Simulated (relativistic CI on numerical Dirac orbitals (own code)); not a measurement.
Calculated at this level of theory: Dirac-Coulomb-Breit CI, KLI orbitals optimised for each configuration, a model potential for QED, unscaled Slater integrals (own radial code, finite nucleus).

The strongest absorption lines from the ground level of an ion, among the configurations computed and to levels below about 28600 eV (vacuum wavelength in nm, gf): 0.05365 (0.47), 0.05489 (0.58), 0.05493 (1), 0.05494 (1.8), 0.05821 (0.58), 0.07111 (2.2), 0.07266 (0.26), 0.20154 (0.93).

(1) Which ion is it?
A. Fl107+
B. Cf91+
C. Th83+
D. Cf93+

Results:

(1) B. Cf91+ has 7 electrons and the ground level 2s2.2p3 2P°_3/2; the strongest line goes to 2s2.2p2.3d 2D_5/2. The pattern of lines fixes the number of electrons, and along that sequence the line energies rise steadily with the charge (about as its square where n changes within one kind of shell, about linearly where n is kept but much faster in heavy ions where fine structure, which grows about as Z⁴, sets the gap, and irregularly where shells cross), which fixes Z. Configurations outside the model, such as inner-shell arrays, can give stronger lines. At this charge energies of transitions that change n are usually good to better than 1 %, and those within a shell (Δn = 0) to a few per cent.

LS names give the leading component of a level, which can be under half, so a name can repeat, a term be missing and a line seem to break the LS rules.

The run behind this took 0.91 s of wall time on one thread (processor not recorded).
